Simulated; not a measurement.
Effect of the nuclear size on neutral darmstadtium, [Rn] 5f14 6d9 7s1. Method: Dirac Kohn-Sham, BLYP, spin-unpolarised, spherical densities, finite nucleus; open shells are shared between the two j in proportion to 2j + 1; Fermi nuclear charge, rms radius 6.05 fm; computed with a radial shooting solver on a logarithmic mesh with Libxc functionals. The rms radius is varied about that value; shifts are against it.

| rms radius (fm) | total energy shift (eV) | density at nucleus (e/bohr^3) | 1s1/2 shift (meV) | 2s1/2 shift (meV) | 6s1/2 shift (meV) | 6p1/2 shift (meV) | 7s1/2 shift (meV) | 6d5/2 shift (meV) | 7p1/2 (empty) shift (meV) |
|---|---|---|---|---|---|---|---|---|---|
| 4.8902 | -793 | 3.524e+07 | -285000 | -59400 | -286 | -38.2 | -29.4 | 5.25 | -1.07 |
| 5.7799 | -188 | 3.039e+07 | -67500 | -14000 | -67.5 | -9.08 | -6.94 | 1.24 | -0.254 |
| 6.0522 | 0 | 2.918e+07 | 0.000 | 0.000 | 0.000 | 0.000 | 0.000 | 0.000 | 0.000 |
| 6.3851 | 231 | 2.783e+07 | 83100 | 17300 | 83.0 | 11.2 | 8.52 | -1.53 | 0.314 |
| 6.9116 | 599 | 2.594e+07 | 216000 | 44700 | 215 | 29.1 | 22.1 | -3.97 | 0.819 |

Slopes of the eigenvalues against <r^2> in GHz/fm^2, as finite differences over the two radii next to the reference (eigenvalue slopes, not the field-shift constants of lines): 1s1/2 4950000, 2s1/2 1030000, 6s1/2 4940, 6p1/2 666, 7s1/2 508, 6d5/2 -91.1, 7p1/2 (empty) 18.7.

Time and hardware: 5 timed runs behind this took 0.21 s of wall time each, on one thread (processor not recorded).
